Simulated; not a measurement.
Radius at which the density falls to 0.001 e/bohr^3 (bohr) across the periodic table, ions of charge +2 in their NIST ground configurations, period by period with the f blocks last; some elements are not shown. Calculated with a radial shooting solver on a logarithmic mesh with Libxc functionals: scalar-relativistic Kohn-Sham, PBE, spin-unpolarised, spherical densities, finite nucleus; Fermi nuclear charge, rms radius of each element as measured or else 0.836 A^(1/3) + 0.57 fm.

Be 1.47  B 2.88  C 2.79  N 2.69  O 2.58  F 2.47  Ne 2.38
Mg 2.21  Al 3.38  Si 3.43  P 3.46  S 3.39  Cl 3.30  Ar 3.19
K 3.09  Ca 2.99  Sc 3.11  Ti 3.16  V 3.16  Cr 3.14  Mn 3.10  Fe 3.06  Co 3.02  Ni 2.97  Cu 2.93  Zn 2.89  Ga 3.30  Ge 3.41  As 3.57  Se 3.58  Br 3.54  Kr 3.48
Rb 3.41  Sr 3.33  Zr 3.65  Nb 3.65  Mo 3.61  Tc 3.55  Ru 3.49  Rh 3.43  Pd 3.36  Ag 3.30  Cd 3.24  In 3.56  Sn 3.69  Sb 3.88  Te 3.93  I 3.91  Xe 3.87
Cs 3.81  Ba 3.74  Lu 4.05  Hf 3.72  Ta 3.76  W 3.75  Re 3.72  Os 3.67  Ir 3.62  Pt 3.56  Au 3.51  Hg 3.45  Tl 3.61  Pb 3.68  Bi 3.93  Po 4.02  At 4.04  Rn 4.01
Fr 3.97  Ra 3.92  Lr 4.02  Rf 4.25  Db 4.11  Sg 4.08  Bh 4.04  Hs 3.99
La 3.93  Ce 3.68  Pr 3.64  Nd 3.60  Pm 3.56  Sm 3.53  Eu 3.49  Gd 3.70  Tb 3.43  Dy 3.40  Ho 3.37  Er 3.35  Tm 3.32  Yb 3.30
Ac 4.53  Th 4.14  Pa 4.10  U 3.84  Np 3.80  Pu 3.75  Am 3.70  Cm 3.66  Bk 3.61  Cf 3.57  Es 3.54  Fm 3.50  Md 3.46  No 3.43

Cost: 103 timed runs behind this needed 0.03 to 3.3 s of wall time each (median 0.13 s), on one thread (processor not recorded).
